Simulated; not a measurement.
The numbers below are computed, except where a source is named.
All-electron atom: Ce II in [Xe] 4f1 5d2. Code: a radial shooting solver on a logarithmic mesh with Libxc functionals. Model: Dirac Kohn-Sham, PBE, spin-unpolarised, spherical densities, finite nucleus; open shells are shared between the two j in proportion to 2j + 1; Fermi nuclear charge, rms radius 4.8771 fm.

Normalised radial functions P(r) = r R(r) (large component), r in bohr:

r	5s1/2	4f7/2
0.001827	0.0564	0.0000
0.002456	0.0708	0.0000
0.003302	0.0876	0.0000
0.004439	0.1062	0.0000
0.005969	0.1249	0.0000
0.008025	0.1408	0.0000
0.01079	0.1486	0.0000
0.01462	0.1404	0.0001
0.01966	0.1071	0.0002
0.02643	0.0412	0.0005
0.03554	-0.0563	0.0014
0.04778	-0.1647	0.0040
0.06423	-0.2355	0.0105
0.08636	-0.2016	0.0263
0.1161	-0.0252	0.0613
0.1561	0.2257	0.1311
0.2116	0.3497	0.2577
0.2844	0.1441	0.4416
0.3824	-0.2913	0.6621
0.5142	-0.5200	0.8575
0.6913	-0.1864	0.9455
0.9294	0.4925	0.8869
1.25	0.9342	0.7190
1.68	0.8531	0.5092
2.259	0.4745	0.3121
3.061	0.1572	0.1614
4.116	0.0307	0.0714
5.533	0.0030	0.0250
7.439	0.0001	0.0062
10	0.0000	0.0009

5s1/2: eigenvalue -44.391 eV, 4 radial nodes at r = 0.0302, 0.120, 0.316, 0.753 bohr, <r> = 1.52 bohr, 90 % of the charge inside 2.19 bohr. 4f7/2: eigenvalue -9.076 eV, 0 radial nodes, <r> = 1.12 bohr, 90 % of the charge inside 1.95 bohr.

Cost: the calculation behind this took 0.21 s (wall time) on one thread of Arm Neoverse N1. The host was shared with other jobs, which can slow a run.
